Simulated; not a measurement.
`C=C[CH2][AlH][Cl]` + CH₃OH → `C[O][AlH][Cl]` + `C=CC` at 500 K and 1 bar (ligand exchange at the Al–C bond).

Computed with an electronic-structure code on PBE0-D4/def2-TZVP structures; ΔE is electronic, products minus reactants. CBS: MP2 limit from def2 TZ/QZ plus the TZ coupled-cluster correction, frozen cores. This one scheme is used for every species. Each species was taken in one conformer, which may not be the lowest.

| species | CCSD(T)/CBS energy (Eh) | H − E (kJ/mol) | S (J/(mol·K)) |
| --- | --- | --- | --- |
| `C=C[CH2][AlH][Cl]` | -819.61045 | 252.7 | 408.4 |
| CH₃OH | -115.61712 | 157.0 | 265.4 |
| `C[O][AlH][Cl]` | -817.53357 | 171.8 | 383.8 |
| `C=CC` | -117.74610 | 238.4 | 304.6 |

H − E and S are ideal-gas, rigid-rotor, harmonic terms from PBE0-D4/def2-TZVP, for one conformer and one mirror image of each species. 1 Eh = 2625.50 kJ/mol, R = 8.31446 J/(mol·K).

Question: By hand: ΔE, ΔH, ΔS and ΔG.

Answer: ΔE = (-817.53357) + (-117.74610) − (-819.61045) − (-115.61712) = -0.05210 Eh = -136.8 kJ/mol. Δ(H − E) = 171.8 + 238.4 − 252.7 − 157.0 = 0.5, so ΔH = -136.3 kJ/mol. ΔS = 383.8 + 304.6 − 408.4 − 265.4 = 14.6 J/(mol·K). ΔG = -136.3 − 500 × (14.6)/1000 = -143.6 kJ/mol.

Question: By hand: the equilibrium constant, and the temperature at which ΔG would vanish if ΔH and ΔS stayed fixed.

Answer: log₁₀ K = −ΔG/(RT ln 10) = 15.0. ΔH and −TΔS have one sign here, so there is no such temperature.

The number of gas molecules stays the same, so ΔS is small and ΔH decides. A doubt of 5 kJ/mol in ΔE shifts log₁₀ K by 0.5 here. Other conformers and mirror images would add mixing entropy, several J/(mol·K) or more a flexible species. These are equilibria of isolated gas molecules and say nothing of rates. Largest T1 diagnostic: 0.011 (customary marks: 0.02 for closed shells, 0.045 for open ones).

Wall times of runs on species here (6 to 11 atoms): PBE0-D4/def2-TZVP relaxation (4 runs), 6 to 35 s each; PBE0-D4/def2-TZVP vibrational analysis (4 runs), 29 s to 2.5 min each. They ran on 2 to 4 threads of AMD EPYC 7B13 (where recorded). Some hosts were shared, so the times are rough. The program was a development build.
